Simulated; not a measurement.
Th IV, configuration [Rn] 5f1. All-electron calculation, scalar-relativistic Kohn-Sham, exchange-only PBE, spin-polarised, spherical densities, finite nucleus; open shells are filled with parallel spins first (spin-orbit coupling, left out, can overturn this in heavy ions); Fermi nuclear charge, rms radius 5.7848 fm. Program: a radial shooting solver on a logarithmic mesh with Libxc functionals.

Local quantities along the radius. ELF = 1/(1 + alpha^2) is the electron localisation function; alpha = (tau - tau_W)/tau_unif compares the Pauli kinetic energy density with that of the uniform gas (summed over spins); -r V(r) is the screened charge that the Kohn-Sham potential of spin up presents (atomic units); r v_xc is r times the local exchange-correlation potential of spin up (hartree bohr). tau is taken from the large components.

| r (bohr) | ELF | alpha | -r V(r) | r v_xc |
|---|---|---|---|---|
| 0.001004 | 1.000 | 0.02140 | 89.43 | -0.1639 |
| 0.00116 | 0.999 | 0.02277 | 89.33 | -0.1747 |
| 0.001339 | 0.999 | 0.02443 | 89.21 | -0.1872 |
| 0.001559 | 0.999 | 0.02659 | 89.06 | -0.2023 |
| 0.001801 | 0.999 | 0.02915 | 88.91 | -0.2184 |
| 0.002096 | 0.999 | 0.03253 | 88.72 | -0.2374 |
| 0.002421 | 0.999 | 0.03663 | 88.51 | -0.2572 |
| 0.002819 | 0.998 | 0.04222 | 88.26 | -0.2800 |
| 0.003255 | 0.998 | 0.04919 | 87.99 | -0.3031 |
| 0.003759 | 0.997 | 0.05847 | 87.68 | -0.3274 |
| 0.004377 | 0.995 | 0.07189 | 87.30 | -0.3541 |
| 0.005054 | 0.992 | 0.08969 | 86.89 | -0.3797 |
| 0.005884 | 0.987 | 0.1167 | 86.40 | -0.4066 |
| 0.006795 | 0.977 | 0.1543 | 85.87 | -0.4311 |
| 0.007848 | 0.958 | 0.2104 | 85.27 | -0.4538 |
| 0.009136 | 0.917 | 0.3011 | 84.56 | -0.4749 |
| 0.01055 | 0.842 | 0.4325 | 83.79 | -0.4919 |
| 0.01228 | 0.711 | 0.6383 | 82.89 | -0.5064 |
| 0.01419 | 0.552 | 0.9015 | 81.92 | -0.5175 |
| 0.01638 | 0.414 | 1.189 | 80.83 | -0.5276 |
| 0.01907 | 0.341 | 1.391 | 79.56 | -0.5425 |
| 0.02203 | 0.349 | 1.366 | 78.22 | -0.5734 |
| 0.02564 | 0.435 | 1.140 | 76.66 | -0.6327 |
| 0.02961 | 0.562 | 0.8830 | 75.04 | -0.7045 |
| 0.03448 | 0.681 | 0.6848 | 73.15 | -0.7796 |
| 0.03982 | 0.738 | 0.5953 | 71.18 | -0.8385 |
| 0.04598 | 0.732 | 0.6051 | 69.02 | -0.8781 |
| 0.05353 | 0.645 | 0.7421 | 66.55 | -0.8959 |
| 0.06182 | 0.496 | 1.008 | 64.01 | -0.8948 |
| 0.07197 | 0.368 | 1.311 | 61.14 | -0.8949 |
| 0.08312 | 0.366 | 1.317 | 58.26 | -0.9371 |
| 0.09599 | 0.484 | 1.032 | 55.24 | -1.037 |
| 0.1117 | 0.640 | 0.7494 | 51.90 | -1.151 |
| 0.1291 | 0.707 | 0.6436 | 48.59 | -1.216 |
| 0.1502 | 0.649 | 0.7350 | 44.98 | -1.219 |
| 0.1735 | 0.462 | 1.079 | 41.46 | -1.167 |
| 0.202 | 0.305 | 1.508 | 37.69 | -1.118 |
| 0.2333 | 0.367 | 1.313 | 34.17 | -1.195 |
| 0.2694 | 0.571 | 0.8661 | 30.71 | -1.355 |
| 0.3136 | 0.706 | 0.6460 | 27.14 | -1.462 |
| 0.3622 | 0.700 | 0.6546 | 23.95 | -1.461 |
| 0.4217 | 0.561 | 0.8848 | 20.85 | -1.362 |
| 0.487 | 0.369 | 1.307 | 18.18 | -1.234 |
| 0.5624 | 0.323 | 1.448 | 15.78 | -1.170 |
| 0.6547 | 0.489 | 1.022 | 13.56 | -1.232 |
| 0.7562 | 0.641 | 0.7486 | 11.67 | -1.282 |
| 0.8803 | 0.627 | 0.7713 | 9.874 | -1.250 |
| 1.017 | 0.492 | 1.016 | 8.400 | -1.165 |
| 1.174 | 0.372 | 1.300 | 7.169 | -1.083 |
| 1.367 | 0.395 | 1.238 | 6.139 | -1.047 |
| 1.579 | 0.545 | 0.9134 | 5.388 | -1.048 |
| 1.838 | 0.681 | 0.6851 | 4.763 | -1.011 |
| 2.122 | 0.698 | 0.6585 | 4.296 | -0.9105 |
| 2.471 | 0.591 | 0.8327 | 3.921 | -0.7569 |
| 2.853 | 0.370 | 1.306 | 3.690 | -0.6277 |
| 3.295 | 0.137 | 2.511 | 3.580 | -0.5603 |
| 3.836 | 0.025 | 6.302 | 3.502 | -0.4968 |
| 4.43 | 0.003 | 18.77 | 3.385 | -0.3840 |
| 5.158 | 0.000 | 70.60 | 3.250 | -0.2494 |
| 5.957 | 0.000 | 261.6 | 3.149 | -0.1492 |

On this mesh the ELF has minima near r = 0.019, 0.083, 0.20, 0.56, 1.2 bohr, which separate the shells, and maxima near 0.040 (0.74), 0.13 (0.71), 0.31 (0.71), 0.76 (0.64), 2.1 (0.70).

The run behind this needed 0.41 s of wall time on one thread of Arm Neoverse N1. The host was shared with other jobs, which can slow a run.
